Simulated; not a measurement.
Values are calculated unless marked as measured or tabulated.
Hs II, 107 electrons, occupied as [Rn] 5f14 6d4 7s2 7p1 (not the ground configuration). Level of theory: Dirac Kohn-Sham, PBEsol, spin-unpolarised, spherical densities, point nucleus; open shells fill j = l - 1/2 first (a radial shooting solver on a logarithmic mesh with Libxc functionals).

Unscreened Slater integrals over Kohn-Sham orbitals (eV). Large and small components are both included. Empty in this configuration: 6d5/2.

| integral | value |
|---|---|
| F0(7p1/2,7p1/2) | 7.9556 |
| F0(7p1/2,7s1/2) | 8.6379 |
| G1(7p1/2,7s1/2) | 5.6924 |
| F0(7p1/2,6d3/2) | 9.3924 |
| G1(7p1/2,6d3/2) | 2.8172 |
| F0(7p1/2,5f7/2) | 10.258 |
| G4(7p1/2,5f7/2) | 0.35950 |
| F0(7p1/2,6d5/2) | 9.2596 |
| G3(7p1/2,6d5/2) | 2.2935 |
| F0(7s1/2,7s1/2) | 9.6007 |
| F0(7s1/2,6d3/2) | 10.815 |
| G2(7s1/2,6d3/2) | 3.7178 |
| F0(7s1/2,5f7/2) | 12.205 |
| G3(7s1/2,5f7/2) | 0.56691 |
| F0(7s1/2,6d5/2) | 10.602 |
| G2(7s1/2,6d5/2) | 4.1067 |
| F0(6d3/2,6d3/2) | 13.300 |
| F2(6d3/2,6d3/2) | 7.0387 |
| F0(6d3/2,5f7/2) | 16.632 |
| F2(6d3/2,5f7/2) | 5.1129 |
| G3(6d3/2,5f7/2) | 1.7594 |
| G5(6d3/2,5f7/2) | 1.3840 |
| F0(6d3/2,6d5/2) | 12.842 |
| F2(6d3/2,6d5/2) | 6.7638 |
| G2(6d3/2,6d5/2) | 6.7324 |
| G4(6d3/2,6d5/2) | 4.4835 |
| F0(5f7/2,5f7/2) | 30.241 |
| F2(5f7/2,5f7/2) | 15.300 |
| F4(5f7/2,5f7/2) | 10.142 |
| F6(5f7/2,5f7/2) | 7.5120 |
| F0(5f7/2,6d5/2) | 15.686 |
| F2(5f7/2,6d5/2) | 4.4983 |
| F4(5f7/2,6d5/2) | 2.2146 |
| G1(5f7/2,6d5/2) | 1.6505 |
| G3(5f7/2,6d5/2) | 1.4270 |
| G5(5f7/2,6d5/2) | 1.1333 |
| F0(6d5/2,6d5/2) | 12.434 |
| F2(6d5/2,6d5/2) | 6.5628 |
| F4(6d5/2,6d5/2) | 4.3631 |

The run behind this needed 0.18 s of wall time on one thread (processor not recorded).
